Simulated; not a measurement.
Ideal-gas functions of CH4FISi (`FC([SiH3])I`) at 600 K and 1 bar, from a frequency run at PBE0-D4/def2-TZVP.

Molar mass 190.03 g/mol, point group C1 (symmetry number 1), electronic degeneracy 1, moments of inertia 94.9, 336.185, 413.98 u Å². Harmonic wavenumbers (cm⁻¹, unscaled): 137, 158, 253, 283, 465, 610, 673, 769, 906, 929, 940, 1051, 1124, 1320, 2227, 2254, 2267, 3109.

Use S(trans) = R[1.5 ln M + 2.5 ln T − 1.1517]; rotational temperatures θ = 24.2544 K / I; S(rot) = R[ln(√π/σ · √(T³/θAθBθC)) + 1.5]; for each mode x = 1.438777 ν̃/T, S = R[x/(eˣ − 1) − ln(1 − e⁻ˣ)] and H = RT x/(eˣ − 1); 1 cm⁻¹ = 0.0119627 kJ/mol; R = 8.31446 J/(mol·K).

Task: By hand: the entropy, in J/(mol·K).

Result: Translation 188.8. Rotation: θ = 0.2556, 0.0721, 0.0586 K, giving 125.4. Vibration, mode by mode: 17.61, 16.43, 12.60, 11.70, 7.83, 5.86, 5.18, 4.31, 3.33, 3.19, 3.12, 2.53, 2.20, 1.52, 0.25, 0.24, 0.23, 0.04, in all 98.2. Electronic 0.0. Sum 412.4 J/(mol·K).

Task: By hand: H − E and G − E in kJ/mol, counted from the electronic energy.

Result: Zero-point energy ½ × 19475 × 0.0119627 = 116.5; thermal vibration 31.3; translation, rotation and pV give 4 RT = 20.0. H − E = 167.8 kJ/mol, and G − E = 167.8 − 600 × 412.4/1000 = -79.6 kJ/mol.

Vibration gives 24 % of the entropy, 17.6 J/(mol·K) of it from the mode under 150 cm⁻¹: soft modes count most, and the harmonic formula is weakest for them. The sum counts one conformer and one mirror image; others add a mixing term.

Wall times of runs on this molecule (8 atoms): PBE0-D4/def2-TZVP relaxation, 18 s; PBE0-D4/def2-TZVP vibrational analysis, 93 s. They ran on 4 threads of Intel Xeon Platinum 8175M. The hosts were shared with other jobs. The program was a development build.
